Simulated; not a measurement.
Gas-phase reaction R1 → P1, each structure at its B3LYP-D3(BJ)/def2-TZVP stationary point, reached from a drawn start; harmonic modes at that level show minima.
R1, Ge2H8O2 (SMILES O.[GeH3][O][GeH3]) (charge 0, multiplicity 1, Z-matrix in Å and degrees):
```
O
Ge 1 1.7960
Ge 1 1.7960 2 127.12
H 3 1.5320 1 105.11 2 -178.37
H 2 1.5320 1 105.11 3 178.64
H 3 1.5390 4 112.21 1 117.97
H 2 1.5390 5 112.20 1 -117.97
H 2 1.5406 5 112.00 7 -125.00
H 3 1.5406 4 112.00 6 125.00
H 1 1.8696 2 111.57 5 -39.16
O 10 0.9726 1 172.54 2 -75.51
H 11 0.9617 10 105.51 1 -178.56
```
P1, Ge2H8O2 (SMILES [OH][GeH3].[OH][GeH3]) (charge 0, multiplicity 1):
```xyz
12

Ge    -1.7913    -0.7074     1.0268
H     -2.5475    -1.9601     1.5061
H     -1.8735    -0.5234    -0.4882
H     -2.2550     0.5369     1.8008
O     -0.0243    -0.9708     1.3273
H      0.1812    -1.1885     2.2418
Ge     1.5207     0.8332    -1.6463
H      1.6907     2.1632    -2.3933
H      0.4540    -0.0485    -2.3324
H      2.8565     0.0630    -1.5799
O      0.9781     1.2921    -0.0080
H      0.8105     0.5100     0.5453
```

P less R. No zero-point or thermal terms; no spin–orbit coupling. One arrangement of each flexible species, with no search for the lowest. No counterpoise correction.

Cores are frozen in the correlated methods. In cc and def2 sets filled d and f shells under p-block atoms count as core.

Codes used: unnamed code (Gaussian orbitals). All values are computed, each at the level named.

Task: Give the reaction energy at the level BHLYP/def2-TZVPPD.

Result: 8 kJ/mol

Task: What reaction energy does CCSD(T)/aug-cc-pVTZ give?

Result: 11 kJ/mol

Task: Estimate the reaction energy that MP2/aug-cc-pVTZ returns for this input.

Result: 12 kJ/mol

The program is an electronic-structure code.
